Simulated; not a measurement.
Born–Oppenheimer molecular dynamics of CH$_{2}$ClIO (6 atoms, charge 0, multiplicity 1). It starts from a relaxed structure.

Method: RKS PBE0/def2-SVP.

```yaml
ensemble: NVE (Milne-controlled integrator)
time_step: 0.5 fs
steps_asked: 300
starting_velocities_drawn_for: 700 K
seed: 857447
```

First frame:

```xyz
6
Properties=species:S:1:pos:R:3
O 0.218 1.061 -0.482
C -0.284 -0.012 0.146
Cl 0.515 -0.352 1.706
I -0.218 -1.833 -1.112
H 1.163 0.929 -0.644
H -1.351 0.144 0.340
```

(1) What does the run give?

(2) What happens to the structure?

(3) How do temperature and energy run in time?

Results:

(1) All steps were run.

```json
{
  "steps done": "300",
  "time covered": "150 fs",
  "mean temperature over the second half": "345 K",
  "spread of the potential energy over the second half": "9.8 meV per atom",
  "mean potential energy of the second half above the start": "30.6 meV per atom"
}
```

The conserved energy stayed within 0.011 meV per atom of its start (net change -0.00067 meV per atom), so the integration is sound. The temperature averaged 0.49 of the 700 K drawn at the start: a run that starts near a minimum puts about half its kinetic energy into the potential. A run of 0.15 ps of so small a system gives no equilibrium averages.

(2) The same pairs are bonded in the first frame and the last. Pairs count as bonded within 1.25 times the sum of covalent radii (0.12 Å more for H–H). Another seed would give other details.

(3) 
| time (fs) | T (K) | potential energy less start (eV) | conserved less start (meV/atom) |
| --- | --- | --- | --- |
| 0.0 | 700 | 0.000 | 0.00 |
| 7.5 | 319 | 0.197 | 0.00 |
| 15.0 | 353 | 0.179 | 0.00 |
| 22.5 | 159 | 0.280 | 0.00 |
| 30.0 | 358 | 0.177 | 0.00 |
| 37.5 | 407 | 0.151 | 0.00 |
| 45.0 | 270 | 0.222 | 0.00 |
| 52.5 | 285 | 0.215 | 0.00 |
| 60.0 | 214 | 0.251 | 0.00 |
| 67.5 | 490 | 0.108 | 0.00 |
| 75.0 | 505 | 0.101 | 0.00 |
| 82.5 | 371 | 0.170 | 0.00 |
| 90.0 | 330 | 0.191 | 0.00 |
| 97.5 | 192 | 0.263 | 0.00 |
| 105.0 | 505 | 0.101 | 0.00 |
| 112.5 | 357 | 0.177 | 0.00 |
| 120.0 | 372 | 0.170 | 0.00 |
| 127.5 | 137 | 0.291 | 0.00 |
| 135.0 | 253 | 0.231 | 0.00 |
| 142.5 | 489 | 0.109 | 0.00 |
| 150.0 | 338 | 0.187 | 0.00 |

Run time: 11 min on 1 thread of Arm Neoverse V2 (shared host), peak memory 0.16 GiB.
